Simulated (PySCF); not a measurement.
Cost against size for one kind of job: GIAO PBE0/pcSseg-1 NMR shielding, non-relativistic, gas phase (PySCF); work: shieldings, charges and field gradients. Hardware: an Arm Neoverse N1 with one thread, on a shared host. Other jobs ran on the host; a repeat could differ by tens of per cent or more.

```csv
species (SMILES),atoms,electrons,basis functions,SCF cycles,wall time
O[SiH](O)O,8,42,95,11,7.3 s
[AsH2]CC[SeH],11,86,151,12,33 s
[SiH3]N([SiH3])[Si@H]([SiH3])Cl,16,90,187,12,?
C#CB(BSC)SC,16,74,190,14,50 s
N#C[SiH2]O[SiH](O[SiH3])O[SiH3],18,102,226,14,?
CO[C@@H](CC#N)[Si@@H](N)O[SiH3],22,94,244,16,?
```

Estimate the withheld figures.

`[SiH3]N([SiH3])[Si@H]([SiH3])Cl`: 53 s; `N#C[SiH2]O[SiH](O[SiH3])O[SiH3]`: 99 s; `CO[C@@H](CC#N)[Si@@H](N)O[SiH3]`: 2.1 min.

With all rows, how does the wall time grow with the number of basis functions N?

A straight line through log(time) against log(N) has slope 3.0 between N = 95 and 244, and the rows scatter about it by a factor of about 1.1 (standard error of the fit). This is a fit to these rows, whose iteration counts differ, not the method's formal scaling.

Which species took longest, and how many times the shortest run?

`CO[C@@H](CC#N)[Si@@H](N)O[SiH3]`, at 2.1 min: about 17 times the shortest (7.3 s).
